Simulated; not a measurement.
Kinetic energies: the exact non-interacting value of the Kohn-Sham orbitals and orbital-free approximations, in hartree. Species: Fr+ [Rn]; Ne [Ne]. Calculated with a radial shooting solver on a logarithmic mesh with Libxc functionals: non-relativistic Kohn-Sham, exchange-only LDA, spin-polarised, spherical densities, point nucleus. Every spin shell is full or empty, so the densities are truly spherical. Functionals are evaluated on that one density, not self-consistently.

| functional | Fr+ | Ne |
|---|---|---|
| exact | 22461.1 | 127.491 |
| Thomas-Fermi | 21455 | 116.52 |
| von Weizsacker | 7724.7 | 89.397 |
| TF + vW | 29180 | 205.91 |
| TF + vW/9 | 22313 | 126.45 |
| LC94 | 22469 | 127.19 |
| revAPBEK | 22503 | 127.97 |
| Perdew 92 | 22315 | 126.47 |
| Thakkar | 22283 | 127.14 |
| Pearson | 22281 | 124.20 |
| PG1 | 25158 | 165.56 |
| DePristo-Kress | 22419 | 126.89 |
| Ernzerhof | 22358 | 127.58 |

Time and hardware: of two timed runs behind this, the shorter took 0.14 s of wall time and the longer 0.41 s, on one thread (processor not recorded).
